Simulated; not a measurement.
Results of a calculation; reference values are marked as such.
Species: Ir40+. Configuration: [Kr] 4d1.

Level of theory: scalar-relativistic Kohn-Sham, exchange-only r2SCAN, spin-polarised, spherical densities, finite nucleus; open shells are filled with parallel spins first (spin-orbit coupling, left out, can overturn this in heavy ions); meta-GGA in the generalised Kohn-Sham scheme; Fermi nuclear charge, rms radius 5.4032 fm (a radial shooting solver on a logarithmic mesh with Libxc functionals).

Energy parts (eV):
part                   energy
total              -457845.13
kinetic             511959.21
electron-nucleus  -1063332.75
Hartree             100926.04
exchange             -7397.63

Orbitals (lengths in bohr, moments of r in powers of bohr; r(max) is where P^2 peaks):
orbital  occ.  eigenvalue (eV)   r(max)
1s up       1        -78024.31  0.01082
1s down     1        -78024.31  0.01082
2s up       1        -15183.79  0.06226
2s down     1        -15181.92  0.06226
2p up       3        -13430.78  0.05137
2p down     3        -13429.29  0.05137
3s up       1        -4902.173   0.1746
3s down     1        -4901.586   0.1746
3p up       3        -4385.082   0.1732
3p down     3        -4384.318   0.1732
3d up       5        -3828.541   0.1409
3d down     5        -3827.109   0.1409
4s up       1        -2229.482   0.3752
4s down     1        -2224.684   0.3752
4p up       3        -2037.389   0.3871
4p down     3        -2032.648   0.3871
4d up       1        -1816.717   0.3811
4d down     0        -1811.923   0.3810
5s up       0        -1251.141   0.6756
5s down     0        -1246.128   0.6732
5p up       0        -1163.986   0.7045
5p down     0        -1158.470   0.7032

The highest occupied level is 4d up at -1816.7 eV. The spin density at the nucleus is -9.91 e/bohr^3 (1s -0.55, 2s -16.66, 3s 1.24, 4s 6.07).

Run time: the calculation behind this took 0.2 s (wall time) on one thread (processor not recorded).
